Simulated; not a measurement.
The mean radii <r> (bohr) of the occupied orbitals of an atom or ion are listed with their occupations. All-electron calculation, Dirac Kohn-Sham, PBE, spin-unpolarised, spherical densities, finite nucleus; Fermi nuclear charge, rms radius of each element as measured or else 0.836 A^(1/3) + 0.57 fm. Program: a radial shooting solver on a logarithmic mesh with Libxc functionals.

orbital  occ.      <r>
1s1/2       2  0.01554
2s1/2       2  0.06468
2p1/2       2  0.05291
2p3/2       4  0.06208
3s1/2       2   0.1677
3p1/2       2   0.1583
3p3/2       4   0.1747
3d3/2       4   0.1515
3d5/2       6   0.1565
4s1/2       2   0.3582
4p1/2       2   0.3565
4p3/2       4   0.3860
4d3/2       4   0.3805
4d5/2       6   0.3891
4f5/2       6   0.3689
4f7/2       1   0.3726

Name the element and its charge. Open shells, if any, fill j = l - 1/2 first.

Answer. Z = 84, polonium, charge +31: Po31+ in [Kr] 4d10 4f7. The 1s radius gives Z: for a bare nucleus <r> = (2 gamma + 1)/(2Z) with gamma = sqrt(1 - (Z/c)^2), 0.01536 bohr for Z = 84, and screening makes it slightly larger (0.01554 here). The occupations add up to 53, and the charge is Z minus that.

The run behind this needed 0.12 s on one thread (processor not recorded).
